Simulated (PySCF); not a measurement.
A PySCF script (with the pyscf-properties extension) for the NMR shieldings of `[Se]([Si@H]1[C@H]([SiH2]C#N)C1)[SiH3]`, C$_{3}$H$_{9}$NSeSi$_{3}$, on a GFN2-xTB geometry:

```python
import basis_set_exchange as bse
import numpy as np
from pyscf import gto, dft
from pyscf.prop import nmr

atoms = """
N    -4.000533   -1.104796    0.736030
C    -3.255117   -0.235500    0.770896
Si   -2.022010    1.168305    0.808923
C    -0.433655    0.454010    0.102140
C    -0.505600   -0.282737   -1.261427
Si    0.062103   -1.378320    0.155295
Se    2.266262   -1.929502    0.387461
Si    3.351651    0.015204   -0.125517
H    -1.868427    1.570663    2.207865
H    -2.596453    2.229060   -0.025319
H     0.393254    1.158657    0.154303
H     0.178519    0.067795   -2.022958
H    -1.499191   -0.424315   -1.662892
H    -0.769999   -2.414430    0.727838
H     2.856237    0.498459   -1.410506
H     4.752970   -0.368382   -0.183105
H     3.082990    0.987859    0.929986
"""
names = dict.fromkeys(["N", "C", "Si", "Se", "H"], "pcSseg-1")
basis = {el: gto.basis.parse(bse.get_basis(n, elements=[el], fmt="nwchem")) for el, n in names.items()}
mol = gto.M(atom=atoms, basis=basis, charge=0, verbose=0)
mf = dft.RKS(mol, xc="PBE0")
mf.grids.level = 2
mf.grids.alignment = dft.numint.BLKSIZE   # the property module wants whole blocks of grid points
mf.conv_tol = 1e-9
mf.kernel()

calc = nmr.RKS(mf)   # GIAO
C = mf.mo_coeff
Co = C[:, mf.mo_occ > 0]
resp = mf.gen_response(singlet=True, hermi=2)
def vind(x):   # induced exchange potential for any number of trial vectors
    d = np.einsum("pi,xij,qj->xpq", C, 2 * x.reshape(-1, C.shape[1], Co.shape[1]), Co, optimize=True)
    return np.einsum("xpq,pi,qj->xij", resp(d - d.transpose(0, 2, 1)), C, Co, optimize=True).ravel()
mo1, _ = nmr.rhf.solve_mo1(calc, with_cphf=vind)
sigma = calc.kernel(mo1)
for i, s in enumerate(sigma):   # ppm
    w = np.linalg.eigvalsh((s + s.T) / 2)
    print("%2d %-2s iso %8.1f  s11 %8.1f  s22 %8.1f  s33 %8.1f" % (i, mol.atom_pure_symbol(i), w.mean(), *w))
```

Question: What does it print?

Answer: 
```
 0 N  iso    -97.1  s11   -301.7  s22   -291.2  s33    301.7
 1 C  iso     63.2  s11    -52.0  s22    -45.3  s33    286.9
 2 Si iso    414.9  s11    375.9  s22    399.1  s33    469.7
 3 C  iso    194.0  s11    172.3  s22    195.1  s33    214.5
 4 C  iso    186.1  s11    166.0  s22    185.3  s33    207.0
 5 Si iso    433.0  s11    284.8  s22    348.5  s33    665.7
 6 Se iso   2454.2  s11   2159.9  s22   2381.6  s33   2821.2
 7 Si iso    413.6  s11    378.1  s22    407.1  s33    455.5
 8 H  iso     27.0  s11     23.4  s22     24.6  s33     32.9
 9 H  iso     27.0  s11     23.2  s22     24.7  s33     33.1
10 H  iso     31.3  s11     24.0  s22     30.1  s33     39.9
11 H  iso     30.3  s11     24.4  s22     28.1  s33     38.4
12 H  iso     30.9  s11     24.6  s22     28.4  s33     39.5
13 H  iso     27.2  s11     20.5  s22     25.3  s33     35.9
14 H  iso     27.2  s11     22.4  s22     26.1  s33     33.0
15 H  iso     27.2  s11     22.5  s22     24.5  s33     34.6
16 H  iso     27.1  s11     22.8  s22     25.0  s33     33.4
```

These numbers come from an equivalent density-fitted implementation of the same equations, which agrees with the script to about 0.01 ppm for H and up to a few tenths of a ppm for heavy atoms, so last digits may differ.

Relativistic effects, spin–orbit coupling among them, are left out; they matter for Se and for the light atoms bonded to it.

Size and cost of the density-fitted run: 226 basis functions, 110 s wall time on 1 thread of an Arm Neoverse N1, shared host; peak memory 1.1 GiB.
